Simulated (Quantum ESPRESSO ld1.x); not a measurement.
Am69+, 26 electrons, occupied as [Ar] 3d8 (the NIST ground configuration). Calculated with ld1.x of Quantum ESPRESSO 7.5: scalar-relativistic Kohn-Sham, LDA (Slater exchange, VWN5 correlation), spin-polarised, spherical densities, point nucleus; open shells are filled with parallel spins first.

Normalised radial functions P(r) = r R(r), r in bohr:

r,3d up,3d down
0.0009029,0.0001,0.0001
0.001121,0.0002,0.0002
0.001391,0.0003,0.0003
0.001726,0.0005,0.0005
0.002142,0.0010,0.0010
0.002659,0.0017,0.0017
0.0033,0.0030,0.0030
0.004063,0.0052,0.0052
0.005042,0.0091,0.0091
0.006258,0.0159,0.0159
0.007767,0.0276,0.0276
0.00964,0.0478,0.0478
0.01196,0.0818,0.0818
0.01485,0.1381,0.1380
0.01843,0.2290,0.2289
0.02287,0.3713,0.3711
0.02816,0.5754,0.5751
0.03495,0.8758,0.8753
0.04337,1.2755,1.2748
0.05383,1.7598,1.7586
0.06681,2.2718,2.2700
0.08292,2.7036,2.7014
0.1029,2.9134,2.9114
0.1277,2.7812,2.7804
0.1585,2.2895,2.2905
0.1952,1.5989,1.6012
0.2422,0.8835,0.8860
0.3006,0.3694,0.3712
0.3731,0.1092,0.1100
0.4631,0.0210,0.0212

3d up: eigenvalue -8426.0 eV, 0 radial nodes, <r> = 0.127 bohr, 90 % of the charge inside 0.194 bohr. 3d down: eigenvalue -8410.0 eV, 0 radial nodes, <r> = 0.127 bohr, 90 % of the charge inside 0.195 bohr.

The run behind this took 0.9 s (wall time) on one thread (processor not recorded).
